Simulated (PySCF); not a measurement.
Mapped SMILES: `[BH3-:1][N+:2]#[C:3][CH2:4][C:5]#[N:6]`. Hydrogens are named by the atom that carries them.

- geometry from PBE0-D3(BJ)/def2-SVP
- σ from GIAO-PBE0/pcSseg-1
- B3LYP/pcJ-1 coupling constants (spin–dipole term only in couplings to heteroatoms)
- run in PySCF
- relativity neglected, isolated molecule, single conformer, equivalent nuclei averaged

Q: Predict the 2D correlation tables (HSQC, COSY, HMBC).

A: 

HSQC (one-bond C–H):
| δH | δC | $^{1}J$(C,H) (Hz) |
| --- | --- | --- |
| 3.41 (H(C4)) | 8.6 (C4) | 148 |

COSY cross peaks (|J| ≥ 2 Hz):
| δH | δH | abs. J (Hz) | bonds |
| --- | --- | --- | --- |
| 3.41 (H(C4)) | 2.26 (H(B1)) | 6.8 | 5 |

HMBC (two and three bonds, |J| ≥ 2.5 Hz):
| δH | δC [abs. J in Hz] |
| --- | --- |
| 3.41 (H(C4)) | 111.4 (C5) [12.6], 106.0 (C3) [13.6] |
| 2.26 (H(B1)) | 106.0 (C3) [9.8] |

Chemical shifts δ = σref − σ; TMS for $^{1}$H, $^{13}$C, all at this level.

Hydrogens on boron are broadened and split by $^{11}$B (spin 3/2, 80 %) and 10B (spin 3). Shifts are as computed. Against solution values, carbons near 30 ppm lie about +2 ppm off and those near 130 ppm about +5 ppm. Of 1211 compounds with measured shifts, 218 miss one by over three times the rms of a fit or turn the order of signals round; such compounds aren't used in these exercises.

Wall times with 11 atoms in the input: PBE0/pcSseg-1 NMR shielding, 7.1 s; B3LYP/pcJ-1 indirect spin-spin coupling, 18 s. They ran on one thread (processor not recorded). The times give a sense of scale, and aren't a controlled comparison.
